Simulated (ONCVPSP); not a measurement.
**How hard is this osmium ONCV potential?**

- Element: Os (Z = 76)
- Generator: ONCVPSP 4.0.1
- Type: optimised norm-conserving Vanderbilt (ONCV)
- Functional: PBE
- Relativity: scalar-relativistic
- Frozen core: [Kr] 4d10 4f14
- Valence charge: 16
- Reference configuration: 5s2 5p6 5d6 6s1 (charge +1)
- Partial waves: 5s+6s: rc 1.85 bohr, ncon 3, nbas 6, qcut 8.2 1/bohr, 2 projectors; 5p: rc 1.25 bohr, ncon 4, nbas 9, qcut 7.6 1/bohr, 2 projectors, debl 1.5 Ha; 5d: rc 2.15 bohr, ncon 3, nbas 8, qcut 8.9 1/bohr, 2 projectors, debl 2.6 Ha
- Local potential: polynomial inside 1.00 bohr (lpopt 1, dvloc0 4 Ha)
- Core correction: Teter function, fcfact 1.75, rcfact 1.55

In the p channel the program set the typed energies aside and used -2.165, 0.250 Ha.

For each optimised wave give the share of its norm inside rc, the residual kinetic energy above qcut (Ha) and the cutoffs (Ha) for errors of 10, 1, 0.1 and 0.01 mHa per electron.

```
         wave  norm inside rc  residual KE  10 mHa  1 mHa  0.1 mHa  0.01 mHa
           5s           0.984      1.5e-07    12.9   18.1     21.9      24.9
           6s           0.139      2.3e-08    11.5   18.4     23.1      26.7
           5p           0.623      1.4e-03    21.9   31.4    156.7     184.9
p projector 2           0.078      5.4e-04    17.1   26.9     48.6     142.7
           5d           0.756      3.9e-10    13.1   17.3     20.9      24.0
d projector 2           0.167      1.3e-10    14.0   18.2     22.0      26.3
```

The occupied waves need 31 Ha and 157 Ha for 1 and 0.1 mHa.

Run time: the ONCVPSP run behind this needed 6.1 s (wall time) on one thread (processor not recorded).
